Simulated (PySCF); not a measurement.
A PySCF script (with the pyscf-properties extension) for the NMR shieldings of `InChI=1S/Ge2H7PSe/c1-4-2-3/h2-3H2,1H3`, on a GFN2-xTB geometry:

```python
import basis_set_exchange as bse
import numpy as np
from pyscf import gto, dft
from pyscf.prop import nmr

atoms = """
P     2.259538    1.030058   -0.620521
Ge    1.250655   -0.954299   -0.010050
Se   -0.518352   -0.858682    1.581642
Ge   -2.059937    0.145331    0.177413
H     1.037802    1.661707   -0.831577
H     2.322915    1.466207    0.697106
H     0.718042   -1.694816   -1.231018
H     2.245612   -1.918116    0.611280
H    -3.412488    0.004367    0.802000
H    -2.063432   -0.492667   -1.185261
H    -1.774931    1.613579   -0.016978
"""
names = dict.fromkeys(["P", "Ge", "Se", "H"], "pcSseg-1")
basis = {el: gto.basis.parse(bse.get_basis(n, elements=[el], fmt="nwchem")) for el, n in names.items()}
mol = gto.M(atom=atoms, basis=basis, charge=0, verbose=0)
mf = dft.RKS(mol, xc="PBE0")
mf.grids.level = 2
mf.grids.alignment = dft.numint.BLKSIZE   # the property module wants whole blocks of grid points
mf.conv_tol = 1e-9
mf.kernel()

calc = nmr.RKS(mf)   # GIAO
C = mf.mo_coeff
Co = C[:, mf.mo_occ > 0]
resp = mf.gen_response(singlet=True, hermi=2)
def vind(x):   # induced exchange potential for any number of trial vectors
    d = np.einsum("pi,xij,qj->xpq", C, 2 * x.reshape(-1, C.shape[1], Co.shape[1]), Co, optimize=True)
    return np.einsum("xpq,pi,qj->xij", resp(d - d.transpose(0, 2, 1)), C, Co, optimize=True).ravel()
mo1, _ = nmr.rhf.solve_mo1(calc, with_cphf=vind)
sigma = calc.kernel(mo1)
for i, s in enumerate(sigma):   # ppm
    w = np.linalg.eigvalsh((s + s.T) / 2)
    print("%2d %-2s iso %8.1f  s11 %8.1f  s22 %8.1f  s33 %8.1f" % (i, mol.atom_pure_symbol(i), w.mean(), *w))
```

Question: Give the expected output.

Answer: 
```
 0 P  iso    588.1  s11    544.8  s22    588.3  s33    631.3
 1 Ge iso   1409.3  s11   1186.8  s22   1449.0  s33   1592.0
 2 Se iso   2300.9  s11   2099.7  s22   2243.1  s33   2559.8
 3 Ge iso   1509.6  s11   1381.2  s22   1473.7  s33   1673.8
 4 H  iso     29.8  s11     23.0  s22     29.9  s33     36.4
 5 H  iso     30.2  s11     24.6  s22     28.2  s33     37.8
 6 H  iso     26.5  s11     18.8  s22     22.8  s33     38.0
 7 H  iso     26.5  s11     18.6  s22     22.1  s33     39.0
 8 H  iso     27.3  s11     19.7  s22     21.7  s33     40.5
 9 H  iso     27.4  s11     19.9  s22     23.3  s33     38.9
10 H  iso     27.2  s11     19.4  s22     23.1  s33     39.0
```

These numbers come from an equivalent density-fitted implementation of the same equations, which agrees with the script to about 0.01 ppm for H and up to a few tenths of a ppm for heavy atoms, so last digits may differ.

Relativistic effects, spin–orbit coupling among them, are left out; they matter for Ge, Se and for the light atoms bonded to it.

Size and cost of the density-fitted run: 182 basis functions, 29 s wall time on 1 thread of an Arm Neoverse V2, shared host; peak memory 0.96 GiB.
